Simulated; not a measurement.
Start from `C[NH][SnH]([F])[O]C` and change one atom or group to get `C[O][SnH]([NH2])[F]`.

PBE0-D4/def2-TZVP geometries, multiplicity 1. Each molecule was computed in one conformer, which needn't be the lowest.

Elements past krypton have def2 core potentials.

```
                               property  `C[NH][SnH]([F])[O]C`
    HOMO–LUMO gap (PBE/def2-TZVPP) / eV                   3.99
  LUMO energy (ωB97M-V/def2-TZVPP) / eV                   1.25
    HOMO energy (B3LYP/def2-TZVPP) / eV                  -6.82
  HOMO–LUMO gap (B3LYP/def2-TZVPP) / eV                   5.82
      HOMO energy (PBE/def2-TZVPP) / eV                  -5.64
HOMO–LUMO gap (ωB97M-V/def2-TZVPP) / eV                  10.63
```

Question: Give the same properties after the change, and the shifts. (Best estimate.)

Answer: The calculation gave: 
```csv
property,`C[O][SnH]([NH2])[F]`,shift
HOMO–LUMO gap (PBE/def2-TZVPP) / eV,4.57,0.58
LUMO energy (ωB97M-V/def2-TZVPP) / eV,1.09,-0.16
HOMO energy (B3LYP/def2-TZVPP) / eV,-7.58,-0.76
HOMO–LUMO gap (B3LYP/def2-TZVPP) / eV,6.44,0.62
HOMO energy (PBE/def2-TZVPP) / eV,-6.33,-0.69
HOMO–LUMO gap (ωB97M-V/def2-TZVPP) / eV,11.29,0.66
```

With PBE0 the HOMO falls by 0.79 eV and the LUMO falls by 0.12 eV, so the gap widens by about 0.67 eV. PBE moves the HOMO by -0.69 eV and ωB97M-V by -0.82 eV.

B3LYP here is the variant with VWN-RPA as its local correlation; programs differ in this.

Positive LUMOs are unbound, so they and the gaps depend on the basis.

Wall times of runs on species here (11 to 14 atoms): PBE0-D4/def2-TZVPP single point (2 runs), 1.8 to 2.5 s each on 2 to 4 threads, plus one NVIDIA H100 GPU for one of the runs; PBE0-D4/def2-TZVP vibrational analysis, 95 s on 4 threads. They ran on AMD EPYC 7R13 or Intel Xeon 6975P-C. The hosts and some GPUs were shared with other jobs. The program was a development build.
